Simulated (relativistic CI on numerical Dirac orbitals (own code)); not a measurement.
## Cm65+: what numerical and physical settings do to a radial Dirac CI calculation

Reference input:

```
atom Cm  Z=96  charge=65  electrons=31
nucleus A=247  rms_radius_fm=5.8153
hamiltonian dirac-coulomb  breit=on  qed=on  c_scale=1
orbitals kli  potential=per-configuration
slater_scale 1
correlation none
mixing on
grid step=0.0125 r_max=2.3
scf mixing=0.4 start=green max_iterations=150 tolerance=2e-08 node_fill=0.05
configurations
  [Ar] 3d10 4s2 4p
  [Ar] 3d10 4s2 4d
end
```

Computed lowest total energy -27520.28505 Ha, first excitation 3227459.5 cm⁻¹, 20 SCF steps. Runs with settings changed; * marks those that are bad on purpose (the QED terms keep the true α when c is scaled):

```csv
Changed,Outcome,Lowest level,ΔE (Ha),First excitation (cm⁻¹),SCF steps,Message
iteration limit 30,converged,4p ²P°1/2,0,3227459.5,20,
node fill of the KLI weights 0.2,converged,4p ²P°1/2,-0.0392,3228199.9,20,
"end of the grid at 1.15 bohr, QED terms off, speed of light × 0.8",not converged,,,,10,orbital 4s not found
charge 67 *,refused,,,,0,"configuration [Ar] 3d10 4s2 4p has 31 electrons, the ion has 29"
node fill of the KLI weights 5 *,converged,4p ²P°1/2,-0.0435,3233883.7,20,
```
